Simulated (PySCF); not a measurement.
Cl₂HSi, SMILES Cl[SiH]Cl (connectivity only; charge and spin as stated), charge +1, multiplicity 1. Heavy atoms are numbered as in [Cl:1][SiH:2][Cl:3]. Hydrogens are named by the atom that carries them.

The structure is a stationary point at TPSSh-D3(BJ)/def2-TZVP. The spin state was assumed, not searched. The isomer is the one that the SMILES or the coordinates give; other isomers of the formula were not compared.

Level of theory: PySCF with PBE/def2-TZVPD.

Mulliken values depend strongly on the basis, most of all with diffuse functions as here. ESP charges are fitted to the potential on shells at 1.4 to 2.0 van der Waals radii. Atomic charges (e), one atom of each kind:

```
atom         IAO  meta-Löwdin  Mulliken  ESP fit
---------  -----  -----------  --------  -------
Cl1        -0.03          [?]      0.08     0.22
Si2 (SiH)   1.07          [?]      0.71     0.39
H on Si2   -0.01          [?]      0.13     0.16
```

Fill in the missing entries. (The exact figures need the calculation; the answer reports its results.)


- Cl1, meta-Löwdin: 0.01
- Si2 (SiH), meta-Löwdin: 0.97
- H on Si2, meta-Löwdin: 0.02
